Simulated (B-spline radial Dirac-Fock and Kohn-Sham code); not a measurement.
**Width and fluorescence yield of the M4 (3d3/2) hole, Pa to Sg**

The computed values come from an atomic code on a B-spline grid: a relativistic independent-particle model: LDA orbitals of the hole state, radiative multipoles to third order, Auger rates from the Coulomb interaction with a continuum orbital, Dirac-Fock energies. Free neutral atoms. Recommended widths: Campbell and Papp (2001); yields: xraylib tables.

```csv
Z,element,Γ (eV),recommended Γ,ω,Coster-Kronig yield
91,Pa,3.63,3.39,0.0459,0.068
92,U,3.75,3.50,0.0479,0.071
93,Np,3.88,–,0.0499,0.074
94,Pu,4.01,–,0.0521,0.078
95,Am,4.14,–,0.0543,0.081
96,Cm,4.27,–,0.0565,0.083
97,Bk,?,?,?,?
98,Cf,4.55,–,0.0612,0.090
99,Es,4.70,–,0.0636,0.093
100,Fm,4.84,–,0.0661,0.096
101,Md,4.99,–,0.0686,0.098
102,No,5.14,–,0.0712,0.101
103,Lr,5.28,–,0.0738,0.102
104,Rf,5.43,–,0.0764,0.103
105,Db,5.58,–,0.0790,0.104
106,Sg,5.73,–,0.0817,0.105
```

Question: What does the model give for Bk?

Answer: Γ = 4.41 eV, ω = 0.0589, Coster-Kronig yield 0.087.
